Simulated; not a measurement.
Reactions of C$_{2}$H$_{5}$BF$_{2}$O (`CCOB(F)F`).

Program: an electronic-structure code. Geometries: PBE0-D4/def2-TZVP. ΔE: electronic, gas phase. CBS: MP2 limit from def2 TZ/QZ plus the TZ coupled-cluster correction, frozen cores. This one scheme is used for every species, atoms too. Double bonds are as drawn, so ΔE can hold a change between cis and trans. No spin–orbit coupling; open shells (•) take unrestricted orbitals. Spin–orbit coupling would lower the free atoms: a little for B, C, F, O. Bonds to Se are less sure, by a few kJ/mol each and by 10 to 20 or more in all where they break to atoms, as the def2 sets lack core-valence functions. Scalar relativity is left out up to krypton. One conformer a species, not always the lowest.

| reaction | MP2/CBS(def2) (kcal/mol) | CCSD(T)/CBS(def2) (kcal/mol) |
| --- | --- | --- |
| `CCOB(F)F` + CH₃SH → `CSB(F)F` + ethanol | 15.8 | 16.6 |
| `CCOB(F)F` → `COB(F)F` + `[CH2]` (triplet) | 110.3 | 107.4 |
| `CCOB(F)F` + dimethylamine → `CN(C)B(F)F` + ethanol | 1.9 | 2.3 |
| `CCOB(F)F` → B• + 2 C• + 2 F• + 5 H• + O• | 1168.1 | 1136.9 |
| `CCOB(F)F` + H₂ → `CCOBF` + H–F | 27.3 | 27.3 |
| `CCOB(F)F` + `C/N=C/[SeH]` → `C/N=C\[Se]C` + `COB(F)F` | -0.2 | 0.9 |
| `CCOB(F)F` → `OB(F)F` + ethylene | 16.8 | 15.7 |
| `CCOB(F)F` + HCl → `CCOB(F)Cl` + H–F | 11.1 | 12.9 |
| `CCOB(F)F` + `C[Si](O)(F)Cl` → `CCO[Si](C)(F)Cl` + `OB(F)F` | -0.2 | 0.1 |
| `CCOB(F)F` + CH₃NH₂ → `CNB(F)F` + ethanol | 2.9 | 3.2 |

Largest T1 diagnostic: 0.014, for B•.

Wall times of runs on species here (2 to 15 atoms): PBE0-D4/def2-TZVP relaxation (21 runs), 0.15 to 83 s each on 2 to 4 threads, plus one NVIDIA H100 GPU for 2 of the runs; PBE0-D4/def2-TZVP vibrational analysis (18 runs), 0.15 s to 4.2 min each on 2 to 4 threads, plus one NVIDIA H100 GPU for one of the runs. They ran on various AMD EPYC, Arm Neoverse and Intel Xeon processors (where recorded). Some hosts and some GPUs were shared with other jobs. The program was a development build.
